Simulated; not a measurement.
Calculated with an electronic-structure code (gas phase, PBE0-D4/def2-TZVP geometries, no zero-point term in ΔE). CBS: MP2 limit from def2 TZ/QZ plus the TZ coupled-cluster correction, frozen cores. This one scheme is used for every species. Functionals use def2-TZVPP. One conformer a species, not always the lowest.

Reaction (substitution at a C–N bond): `N=C(N)S` + `N[SiH2]F` → `N=C(S)N[SiH2]F` + NH₃

```tsv
level	ΔE (eV)
PBE-D4	0.03
r2SCAN-D4	0.03
ωB97M-V	0.04
r2SCAN	0.05
SCS-MP2/def2-TZVPP	0.00
SCS-MP2/def2-QZVPP	0.01
MP2/CBS(def2)	-0.01
CCSD/CBS(def2)	0.02
```

Problem. What does CCSD(T)/CBS give? (Estimate.)

Solution. The calculation gave: 0.00 eV. The listed levels differ from it by 0.03, 0.03, 0.04, 0.05, 0.00, 0.01, -0.01, 0.02 eV.

Largest T1 diagnostic among the species: 0.014.

The D4 term adds −0.08 eV with B3LYP and −0.05 eV with PBE0; it sums over pairs of atoms, weighted by their polarisabilities, and B3LYP, whose exchange is more repulsive, gets the larger term. In def2-TZVPP, CCSD(T) changes the Hartree–Fock value by −0.10 eV (the triples alone add −0.02 eV) and MP2 changes it by −0.11 eV.

B3LYP here is the variant with VWN-RPA as its local correlation; programs differ in this.

CCSD(T)/CBS has its own doubt, a few kJ/mol and more with outer-core shells, so smaller differences from it don't rank the levels.

Wall times of runs on species here (4 to 11 atoms): PBE0-D4/def2-TZVPP single point (4 runs), 0.46 to 3.3 s each; PBE0-D4/def2-TZVP vibrational analysis (3 runs), 7.5 to 43 s each. They ran on 2 to 4 threads of various AMD EPYC, Arm Neoverse and Intel Xeon processors (where recorded). Some hosts were shared, so the times are rough. The program was a development build.
